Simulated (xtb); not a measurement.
C4H12AlN2 (SMILES C[N](C)[Al][N](C)C), doublet, at a GFN2-xTB geometry (such geometries of metal compounds can be far from the true shape) (the spin is typed, not shown lowest); GFN2-xTB (xtb).

Input for xtb:
```
$ xtb mol.xyz --gfn 2 --uhf 1 --grad --json

# file mol.xyz
19

Al    -0.77400190    -0.09563900    -0.20362177
N     -0.24218619     1.63728664    -0.04041159
C     -0.88518620     2.72949024    -0.74749863
C      0.87059856     2.09110412     0.76983589
H     -1.27488723     3.48063640    -0.05002821
H     -0.18730929     3.23012582    -1.42984491
H     -1.71644896     2.32762751    -1.33204292
H      1.64875133     2.56056482     0.15527260
H      0.54411526     2.82192820     1.51967494
H      1.30118226     1.23093388     1.28334899
N      0.14904019    -1.64879616     0.01590706
C     -0.48795083    -2.89916095     0.38625844
C      1.58498074    -1.78768221    -0.12383049
H     -0.30737920    -3.67614803    -0.36622903
H     -0.11576717    -3.26757525     1.35011259
H     -1.56488558    -2.73308329     0.46880066
H      2.05071581    -2.10344278     0.81797056
H      1.83969778    -2.52737403    -0.89254956
H      2.00160812    -0.82282692    -0.41446220
```

It wrote (shortened):

```
   ID    Z sym.   atoms
    1   13 Al     1
    2    7 N      2, 11
    3    6 C      3, 4, 12, 13
    4    1 H      5-10, 14-19

           -------------------------------------------------
          |                Calculation Setup                |
           -------------------------------------------------

           -------------------------------------------------
          |                 G F N 2 - x T B                 |
           -------------------------------------------------

          ...................................................
          :                      SETUP                      :
          :.................................................:
          :  # basis functions                  46          :
          :  # atomic orbitals                  45          :
          :  # shells                           27          :
          :  # electrons                        41          :
          :  max. iterations                   250          :
          :  Hamiltonian                  GFN2-xTB          :
          :  restarted?                      false          :
          :  GBSA solvation                  false          :
          :  PC potential                    false          :
          :  electronic temp.          300.0000000     K    :
          :  accuracy                    1.0000000          :
          :  -> integral cutoff          0.2500000E+02      :
          :  -> integral neglect         0.1000000E-07      :
          :  -> SCF convergence          0.1000000E-05 Eh   :
          :  -> wf. convergence          0.1000000E-03 e    :
          :  Broyden damping             0.4000000          :
          :  net charge                          0          :
          :  unpaired electrons                  1          :
          ...................................................

 iter      E             dE          RMSdq      gap      omega  full diag
   1    -21.7539192 -0.217539E+02  0.689E+00    2.60       0.0  T
   2    -21.8046491 -0.507299E-01  0.268E+00    3.13       1.0  T
   3    -21.8147252 -0.100761E-01  0.256E+00    3.29       1.0  T
   4    -21.8228265 -0.810136E-02  0.112E+00    3.52       1.0  T
   5    -21.8239147 -0.108818E-02  0.431E-01    3.51       1.0  T
   6    -21.8240566 -0.141928E-03  0.235E-01    3.46       1.0  T
   7    -21.8240665 -0.992572E-05  0.989E-02    3.46       1.0  T
   8    -21.8240899 -0.233901E-04  0.130E-02    3.46       1.8  T
[...]
         :: total energy             -21.559975948984 Eh    ::
[...]

 ---------------------------------------------------------------------------
     #   Z sym  total        # sym  WBO       # sym  WBO       # sym  WBO
 ---------------------------------------------------------------------------
     1  13 Al   2.677 --    11 N    1.199     2 N    1.199
     2   7 N    3.295 --     1 Al   1.199     4 C    1.012     3 C    1.012
     3   6 C    3.990 --     2 N    1.012     5 H    0.977     6 H    0.976
                             7 H    0.967
     4   6 C    3.991 --     2 N    1.012     8 H    0.977     9 H    0.976
                            10 H    0.974
     5   1 H    0.999 --     3 C    0.977
     6   1 H    0.999 --     3 C    0.976
     7   1 H    0.998 --     3 C    0.967
     8   1 H    1.000 --     4 C    0.977
     9   1 H    0.999 --     4 C    0.976
    10   1 H    0.999 --     4 C    0.974
    11   7 N    3.295 --     1 Al   1.199    13 C    1.012    12 C    1.012
    12   6 C    3.990 --    11 N    1.012    14 H    0.977    15 H    0.976
                            16 H    0.967
    13   6 C    3.991 --    11 N    1.012    17 H    0.977    18 H    0.976
                            19 H    0.974
    14   1 H    0.999 --    12 C    0.977
    15   1 H    0.999 --    12 C    0.976
    16   1 H    0.998 --    12 C    0.967
    17   1 H    1.000 --    13 C    0.977
    18   1 H    0.999 --    13 C    0.976
    19   1 H    0.999 --    13 C    0.974
 ---------------------------------------------------------------------------

Topologies differ in total number of bonds
Writing topology from bond orders to xtbtopo.mol

molecular dipole:
                 x           y           z       tot (Debye)
 q only:       -0.263      -0.032      -0.069
   full:       -0.156      -0.019      -0.041       0.412
molecular quadrupole (traceless):
                xx          xy          yy          xz          yz          zz
 q only:        1.432       0.403      -0.567       0.727      -0.481      -0.865
  q+dip:       -0.261      -0.167       1.740       0.374      -0.271      -1.479
   full:        1.184       0.375      -0.029       0.772      -0.738      -1.155

           -------------------------------------------------
          | TOTAL ENERGY              -21.559975948984 Eh   |
          | GRADIENT NORM               0.000052920538 Eh/α |
          | HOMO-LUMO GAP               3.465541411369 eV   |
           -------------------------------------------------

normal termination of xtb
```
